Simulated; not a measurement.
trans-Ru(SnCl3)2(CO)4 (Sn₂RuC₄Cl₆O₄), 17 atoms. Hardware: 2 threads of AMD EPYC 7R13 on a shared host and a share (18 GiB) of an NVIDIA H100 80GB HBM3.

In the def2 sets Ru, Sn take a core potential; there is no spin–orbit coupling. Correlated methods freeze 46 core orbitals; core or outer-core shells of Ru, Sn are correlated, in sets that lack core-valence functions. Single mean-field runs in def2-TZVP are fitted with def2-universal-jkfit.

**Question.** How many basis functions does each of these runs have, and roughly what does it cost? PBE-D4/def2-TZVP, charge 0 singlet, energy and forces, from earlier orbitals; PBE-D4/def2-SVP, charge 0 singlet, relaxation, 4 steps; PBE-D4/def2-SVP, charge 0 singlet, energy, from earlier orbitals; RPA@PBE/def2-SVP, charge 0 singlet, energy, from earlier orbitals; PBE0-D4/def2-TZVP, charge 0 singlet, energy, from earlier orbitals; LDA (SPW92)/def2-TZVP, charge 0 singlet, energy, from earlier orbitals; r2SCAN-D4/def2-TZVP, charge 0 singlet, energy, from earlier orbitals; MP2/def2-SVP, charge 0 singlet, energy, from earlier orbitals; PBE0-D4/def2-SVP, charge 0 singlet, energy, from earlier orbitals.

**Answer.** Other jobs shared the machine, so times can vary by a factor of up to 3.

```json
{"run": "PBE-D4/def2-SVP, charge 0 singlet, energy, from earlier orbitals", "functions": "303", "fitting or Cholesky vectors": "3255", "wall time": "2.4 s", "peak host memory (GiB)": "0.98"}
{"run": "MP2/def2-SVP, charge 0 singlet, energy, from earlier orbitals", "functions": "303", "fitting or Cholesky vectors": "3052", "wall time": "2.7 s", "peak host memory (GiB)": "0.95"}
{"run": "LDA (SPW92)/def2-TZVP, charge 0 singlet, energy, from earlier orbitals", "functions": "610", "fitting or Cholesky vectors": "2067", "wall time": "2.9 s", "peak host memory (GiB)": "1"}
{"run": "PBE0-D4/def2-TZVP, charge 0 singlet, energy, from earlier orbitals", "functions": "610", "fitting or Cholesky vectors": "2067", "wall time": "3.3 s", "peak host memory (GiB)": "1"}
{"run": "PBE0-D4/def2-SVP, charge 0 singlet, energy, from earlier orbitals", "functions": "303", "fitting or Cholesky vectors": "3052", "wall time": "3.5 s", "peak host memory (GiB)": "0.98"}
{"run": "r2SCAN-D4/def2-TZVP, charge 0 singlet, energy, from earlier orbitals", "functions": "610", "fitting or Cholesky vectors": "2067", "wall time": "4.5 s", "peak host memory (GiB)": "1.1"}
{"run": "PBE-D4/def2-TZVP, charge 0 singlet, energy and forces, from earlier orbitals", "functions": "610", "fitting or Cholesky vectors": "2067", "wall time": "4.7 s", "peak host memory (GiB)": "1.1"}
{"run": "RPA@PBE/def2-SVP, charge 0 singlet, energy, from earlier orbitals", "functions": "303", "fitting or Cholesky vectors": "3052", "wall time": "5 s", "peak host memory (GiB)": "1.6"}
{"run": "PBE-D4/def2-SVP, charge 0 singlet, relaxation, 4 steps", "functions": "303", "fitting or Cholesky vectors": "3255", "wall time": "10 s", "peak host memory (GiB)": "0.98"}
```
